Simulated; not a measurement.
Gas-phase electronic energies from the program, PBE0-D4/def2-TZVP geometries. CCSD(T)/CBS adds triple-zeta CCSD(T) − MP2 to the extrapolated MP2 energy (def2 sets, frozen cores). Functionals use def2-TZVPP. HSE06 is defined as in plane-wave codes. Elements past krypton have def2 core potentials. For Hf, Se outer-core shells are correlated without core-valence functions, which leaves a few kJ/mol of doubt a bond. Scalar relativity is left out up to krypton. Each species was taken in one conformer, which may not be the lowest.

`CC[SeH]` + `C[NH][Hf]([Cl])([O]C)[N](C)C` → `C[O][Hf]([Cl])([N](C)C)[N](C)C` + `C[SeH]`  (substitution at a C–C bond)

```csv
level,ΔE (kJ/mol),difference from CCSD(T)/CBS
LDA (SPW92),20.3,-5.6
BHLYP-D4,23.9,-2.0
CAM-B3LYP-D4,23.3,-2.6
ωB97X-V,23.2,-2.7
ωB97M-V,24.3,-1.6
PBE,26.4,0.5
revPBE,29.3,3.4
BLYP,28.1,2.2
HSE06,27.7,1.8
LC-ωPBE,29.0,3.1
RPA@PBE/def2-TZVPP,18.7,-7.2
CCSD(T)/def2-SVP,17.0,-8.9
CCSD/def2-TZVPP,23.6,-2.3
HF/def2-QZVPP,31.6,5.7
SCS-MP2/def2-QZVPP,25.1,-0.8
MP2/CBS(def2),26.0,0.1
CCSD(T)/CBS,25.9,0
```

Largest T1 diagnostic among the species: 0.014.

At CCSD(T), def2-SVP lies −8.9 kJ/mol from the extrapolated value and def2-TZVPP −4.6 kJ/mol. The D4 term adds −5.8 kJ/mol with B3LYP and −3.8 kJ/mol with PBE0; it sums over pairs of atoms, weighted by their polarisabilities, and B3LYP, whose exchange is more repulsive, gets the larger term. Leaving LDA and LC-ωPBE aside and taking each functional with its dispersion term where it has one, the values, not all of them listed here, spread over 4.4 kJ/mol, from BLYP-D4 to B2PLYP. LDA lies −6.1 kJ/mol from PBE without D4.

B3LYP here is the variant with VWN-RPA as its local correlation; programs differ in this.

CCSD(T)/CBS has its own doubt, a few kJ/mol and more with outer-core shells, so smaller differences from it don't rank the levels.

Wall times of runs on species here (6 to 25 atoms): CCSD(T)/def2-SVP single point (4 runs), 1.3 to 22 s each on 2 to 4 threads, plus one NVIDIA H100 GPU for 2 of the runs; BLYP-D4/def2-TZVPP single point (4 runs), 1.4 to 22 s each on 2 to 4 threads, plus one NVIDIA H100 GPU for 2 of the runs; MP2/def2-QZVPP single point (4 runs), 9.5 to 30 s each on 2 to 4 threads, plus one NVIDIA H100 GPU for 2 of the runs; PBE0-D4/def2-TZVP vibrational analysis (2 runs), 43 s to 2.3 min each on 2 threads. The processor wasn't recorded. Some GPUs were shared, and the program was a development build.
